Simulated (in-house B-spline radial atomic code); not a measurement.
A calculation on the polonium ion Po⁴⁺ (with a hole in an inner shell): its settings, and results tabulated from the run. Level of theory: Dirac-Hartree-Fock, average of configuration, Fermi nucleus of rms radius 5.5628 fm; calculated with a radial B-spline atomic code at the basis-set limit.

Command:
```bash
python run_scf.py task.json out
```
Settings (nuclear radius in fm, mass in u):
```
Z                84
configuration    1s2 2s2 2p6 3s1 3p6 3d10 4s2 4p6 4d10 4f14 5s2 5p6 5d10 6s2 6p1
hamiltonian      dirac
method           hf
spin_polarised   False
nucleus          fermi
rms_radius       5.5628
atomic_mass      208.98243
speed_of_light   137.035999084
```

Output (hartree, bohr):
```
 radial grid: 73 intervals, B-splines of order 8, outer radius 40.8511 bohr

 iter        energy (Eh)    residual
    1      -22069.077111    1.09e+00
    2      -22072.903020    2.36e-01
    3      -22074.097113    5.38e-02
    4      -22074.142295    1.71e-02
    5      -22074.147293    4.59e-03
    6      -22074.147708    1.84e-03
    7      -22074.147762    2.99e-04
    8      -22074.147763    4.91e-05
    9      -22074.147763    2.15e-06
   10      -22074.147763    2.83e-07

 total energy                    -22074.14776
 kinetic                           25853.7113
 electron-nucleus                 -55818.1269
 electron-electron                  7890.2678

 first-order corrections (not in the total)
   Gaunt                            29.8897
   retardation                      -3.1726
   frequency dependence             -0.6425
   self-energy                      22.8127
   Uehling                          -4.9977
   Wichmann-Kroll                    0.2378
   recoil                            0.0341

 orbital      occ     eigenvalue          <r>       <r^2>       <1/r>     <1/r^3>     <1/r^2>       r_max    small
 1s1/2      2.000     -3450.6611    0.0155381 0.000335585     105.132           -     28352.5    0.009481  1.03e-01
 2s1/2      2.000      -632.1821    0.0646582  0.00501749     26.1145           -     4182.41     0.05545  2.39e-02
 2p1/2      2.000      -607.1199    0.0529528  0.00352169     26.0442           -     1319.97     0.04045  2.40e-02
 2p3/2      4.000      -516.5837    0.0620715  0.00469325     20.5236     25456.3      576.82     0.04836  2.10e-02
 3s1/2      1.000      -159.0915     0.167928   0.0324476     9.59375           -     973.131      0.1558  8.13e-03
 3p1/2      2.000      -147.1857     0.158177    0.029255     9.51575           -     316.084       0.145  8.10e-03
 3p3/2      4.000      -126.4588     0.174648   0.0354525     8.06685     6136.72     140.485      0.1607  7.22e-03
 3d3/2      4.000      -108.5519     0.151496   0.0269315     7.95325     1077.45     79.4124      0.1246  7.09e-03
 3d5/2      6.000      -104.1977     0.156451   0.0285954     7.63668     871.367     71.8594      0.1289  6.86e-03
 4s1/2      2.000       -40.1427     0.366923     0.15217     4.12109           -     260.091      0.3486  2.88e-03
 4p1/2      2.000       -35.1905     0.367437    0.153641     3.99101           -     81.9532      0.3453  2.75e-03
 4p3/2      4.000       -29.9062     0.400114    0.181916     3.51087     1556.13     37.2147       0.376  2.45e-03
 4d3/2      4.000       -21.7654     0.401269    0.185745     3.32134     251.947     19.9704      0.3657  2.24e-03
 4d5/2      6.000       -20.7599     0.411779    0.195368      3.2105     199.172     18.0715      0.3751  2.16e-03
 4f5/2      6.000       -10.0675     0.412631    0.201428      2.9102     46.2523     10.3602      0.3263  1.82e-03
 4f7/2      8.000        -9.8234      0.41821    0.206788     2.86785     43.7767     10.0347      0.3306  1.78e-03
 5s1/2      2.000        -9.2185     0.804675    0.723879     1.72139           -     56.7047       0.749  7.87e-04
 5p1/2      2.000        -7.3446     0.850631     0.81319     1.60514           -     16.8496      0.7795  7.00e-04
 5p3/2      4.000        -6.2654     0.928524    0.968579     1.43478      298.69     7.73376      0.8484  6.03e-04
 5d3/2      4.000        -3.4513      1.08675     1.34592     1.20331      36.788      3.4212      0.9487  4.42e-04
 5d5/2      6.000        -3.3021      1.12037      1.4301      1.1611     28.3852     3.06664      0.9761  4.16e-04
 6s1/2      2.000        -2.2483      1.85966     3.85233    0.699055           -     10.2642       1.701  1.70e-04
 6p1/2      0.333        -1.8267      2.08317     4.83758    0.616375           -     2.74713       1.893  1.34e-04
 6p3/2      0.667        -1.6664       2.2607     5.68399    0.560337     45.6981      1.3058       2.064  1.14e-04
```

Cost of the run: 1.7 s on 1 thread of Arm Neoverse V1, with other jobs on the host.

For the Dirac Hamiltonian the kinetic term is c α·p + (β - 1)c².
